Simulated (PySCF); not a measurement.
Choosing a molecule for a target property.

Each SMILES stands for a single optimised conformer of the isolated species, non-relativistic unless stated. Electronic properties by PySCF.

The conformers computed, where there is a choice (atom-mapped SMILES and torsion angles):
- `[OH:1][c:2]1[cH:3][c:4]2[nH:5][cH:6][cH:7][c:8]2[s:9]1`: H–O1–C2–C3 0°
- `[CH2:1]=[CH:2][SiH2:3][P:4]([SiH3:5])[SiH2:6][S:7][SiH3:8]`: C1–C2–Si3–P4 107°, C2–Si3–P4–Si5 178°, Si3–P4–Si6–S7 66°, P4–Si6–S7–Si8 47°
- `[CH:1]#[C:2][CH2:3]/[CH:4]=[CH:5]\[C:6]([CH3:7])=[CH:8]/[Cl:9]`: C2–C3–C4–C5 -93°, C4–C5–C6–C7 22°
- `[N:1]#[C:2][SiH:3]([OH:4])[OH:5]`: H–O4–Si3–C2 -95°, H–O5–Si3–C2 -57°
- `[CH3:1][P:2]([SiH3:3])[CH2:4][CH2:5][C:6]([F:7])([F:8])[F:9]`: C1–P2–C4–C5 78°, P2–C4–C5–C6 178°, C4–C5–C6–F7 -60°
- `[CH2:1]=[C:2]1[CH:3]=[C:4]([CH3:5])[C:6]([CH2:7][Cl:8])=[CH:9]1`: C4–C6–C7–Cl8 -76°

The conformers of `C[C@@H]1CC[C@H]2CCC[C@H]21` aren't listed.

(1) Wanted: smallest rotational constant above 1 GHz (GFN2-xTB) and dipole moment above 5 D (PBE0/pcSseg-1), at GFN2-xTB geometries. Which candidate meets both?
A. `C#C/C=C(\C)C#N`
B. `N#C[SiH](O)O`
C. `C#CC/C=C\C(C)=C/Cl`
D. `CC(C#N)=C1C=C1`
E. `OC1=CC2=C(C=CN2)S1`
F. `C=C[SiH2]P([SiH3])[SiH2]S[SiH3]`

(2) Wanted: HOMO energy between -7 eV and -6.5 eV (PBE0/pcSseg-1) and HOMO–LUMO gap above 6 eV (PBE0/pcSseg-1), at GFN2-xTB geometries. Which candidate meets both?
A. `C=C1C=C(C)C(CCl)=C1`
B. `CP([SiH3])CCC(F)(F)F`
C. `C=C[SiH2]P([SiH3])[SiH2]S[SiH3]`
D. `CC(C#N)=C1C=C1`
E. `C#C/C=C(\C)C#N`
F. `Oc1cc2[nH]ccc2s1`
G. `C[C@@H]1CC[C@H]2CCC[C@H]21`

Results:

(1) D. Computed values:
```csv
species,smallest rotational constant,dipole moment
C=C[SiH2]P([SiH3])[SiH2]S[SiH3],0.409 GHz,1.02 D
C#CC/C=C\C(C)=C/Cl,0.544 GHz,1.60 D
OC1=CC2=C(C=CN2)S1,0.869 GHz,3.74 D
C#C/C=C(\C)C#N,1.258 GHz,4.01 D
CC(C#N)=C1C=C1,1.465 GHz,6.13 D
N#C[SiH](O)O,2.265 GHz,3.42 D
```

(2) B. Computed values:
| species | HOMO energy | HOMO–LUMO gap |
| --- | --- | --- |
| C[C@@H]1CC[C@H]2CCC[C@H]21 | -8.43 eV | 9.84 eV |
| C#C/C=C(\C)C#N | -7.53 eV | 5.36 eV |
| C=C[SiH2]P([SiH3])[SiH2]S[SiH3] | -7.10 eV | 6.29 eV |
| CP([SiH3])CCC(F)(F)F | -6.95 eV | 7.09 eV |
| CC(C#N)=C1C=C1 | -6.54 eV | 5.23 eV |
| C=C1C=C(C)C(CCl)=C1 | -6.42 eV | 4.41 eV |
| Oc1cc2[nH]ccc2s1 | -5.38 eV | 5.67 eV |

Time and hardware: 9 timed runs behind this (PBE0/pcSseg-1 NMR shielding; inputs of 8 to 25 atoms) took 7.7 s to 1.7 min of wall time each (median 36 s), on one thread of various AMD EPYC, Arm Neoverse and Intel Xeon processors (where recorded). Some hosts were shared, so the times are rough.
